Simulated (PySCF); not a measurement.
An unknown gives this computed stick spectrum. Method used: TDDFT B3LYP/def2-SVPD, vertical, gas phase, core orbitals frozen in the response, def2 core potentials past Kr in PySCF. Geometries: PBE0-D3(BJ)/def2-SVP, one conformer each. Atoms past krypton carry core potentials; spin–orbit coupling is left out.

```tsv
state	E (eV)	f
S1	5.23	0.0064
S2	5.37	0.019
S3	6.14	0.478
S4	6.44	0.0046
S5	6.62	0.045
S6	6.66	0.0034
S7	6.84	0.083
S8	6.94	0.071
S9	7.18	0.261
S10	7.29	0.036
```

Triplets computed (Tamm–Dancoff): 4.62, 4.66, 5.40, 5.74 eV.

Task: Which structure fits?
A. SbH2(SiMe3), `C[Si](C)(C)[SbH2]`
B. SbH2(OEt), `[O]([SbH2])CC`
C. SbH2(CF3), `F[C](F)(F)[SbH2]`

Result: A. Its S1 lies at 5.23 eV; the nearest of the others has S1 at 5.78 eV. S1 is HOMO→LUMO+1 (98%). Löwdin shares by element: HOMO antimony 59%, silicon 17%, carbon 6% or more, hydrogen 4% or more; LUMO antimony 42%, hydrogen 20% or more, silicon 11% (atoms not listed hold the other 28%). At the same level the other candidates give, for their lowest levels:
- `[H][Sb]([H])[C](F)(F)F`: 5.78 eV (f 0.082); 6.38 eV (f 0.062); 6.65 eV (f 0.114); 7.24 eV (f 0.000); 7.29 eV (f 0.172); T1 4.60 eV; HOMO -7.83, LUMO -1.38 eV
- `[H][Sb]([H])[O]CC`: 4.47 eV (f 0.020); 5.38 eV (f 0.080); 5.75 eV (f 0.037); 5.97 eV (f 0.102); 6.24 eV (f 0.025); T1 3.80 eV; HOMO -6.90, LUMO -1.39 eV

Timing: 3 timed runs behind this (TDDFT B3LYP/def2-SVPD; inputs of 7 to 16 atoms) took 35 s to 1.7 min of wall time each, on one thread of Intel Xeon at 2.7 GHz (where recorded). Some hosts were shared, so the times are rough.
